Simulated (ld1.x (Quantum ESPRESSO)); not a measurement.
**Scattering properties, PAW potential for silicon (Si)**

silicon (Si), PAW, made with ld1.x (Quantum ESPRESSO) 7.5 (PBEsol, fully relativistic). Core [Ne], reference 3s2 3p0 (charge +2). Waves: 3s (bound): rcut 1.70, rcutus 2.10 bohr; 3s channel at 2.85 Ry: rcut 1.70, rcutus 2.10 bohr; 3p (bound, empty): rcut 1.00, rcutus 1.40 bohr; 3p channel at -0.8 Ry: rcut 1.00, rcutus 1.40 bohr; 3d channel at -0.1 Ry: rcut 1.20, rcutus 1.60 bohr; 3d channel at 0.55 Ry: rcut 1.20, rcutus 1.60 bohr. Local part: all-electron potential smoothed inside 1.85 bohr (lloc = -1). Core correction: Bessel-smoothed model core, default radius (core density twice the valence density). Augmentation charge: PSQ, inside the norm-conserving radii.

Open shells are filled in proportion to 2j + 1 (rel_dist='average').

The phase is arctan(r·u′/u) with u = r·R(r), unwrapped; energies in Ry, scanned from -4 to 5 Ry. A pole is an energy at which the radial function vanishes at the test radius. The pseudo phase is shifted by a multiple of π to meet the all-electron one at the reference energy, and phase errors are pseudo minus all-electron; the curves can meet again beyond the range given. Levels narrower than the energy grid can be missing from the lists of poles.

Q: For each channel, where are the poles, and over which energies does the pseudopotential scatter like the atom?

A:

| channel | radius (bohr) | reference energy (Ry) | poles, all-electron | poles, pseudo | unbroken range about the reference energy with phases within 0.05 rad | phase error 1 Ry above the reference energy (rad) |
| --- | --- | --- | --- | --- | --- | --- |
| s | 2.29 | -2.09 | -0.61 | -0.62 | the whole range | -0.000 |
| p1/2 | 2.29 | -1.51 | 0.30 | 0.30 | below 3.5 | +0.000 |
| p3/2 | 2.29 | -1.50 | 0.32 | 0.32 | below 3.5 | +0.000 |
| d3/2 | 2.29 | -0.10 | 1.21 | 1.21 | the whole range | -0.000 |
| d5/2 | 2.29 | -0.10 | 1.21 | 1.21 | the whole range | -0.000 |

The ghost test of this file was not conclusive.

Phases in the p3/2 channel:

```
E (Ry)  all-electron  pseudo
 -4.00         1.248   1.251
 -3.52         1.197   1.198
 -3.04         1.113   1.114
 -2.56         0.956   0.956
 -2.08         0.573   0.573
 -1.60        -0.374  -0.374
 -1.12        -1.097  -1.097
 -0.64        -1.366  -1.366
 -0.16        -1.493  -1.493
  0.32        -1.571  -1.571
  0.80        -1.630  -1.630
  1.28        -1.682  -1.681
  1.76        -1.735  -1.733
  2.24        -1.798  -1.794
  2.72        -1.885  -1.875
  3.20        -2.030  -2.005
  3.68        -2.332  -2.253
  4.16        -3.056  -2.826
  4.64        -3.889  -3.681
```

Cost: the calculation behind this took 7.8 s of wall time on one thread (processor not recorded).
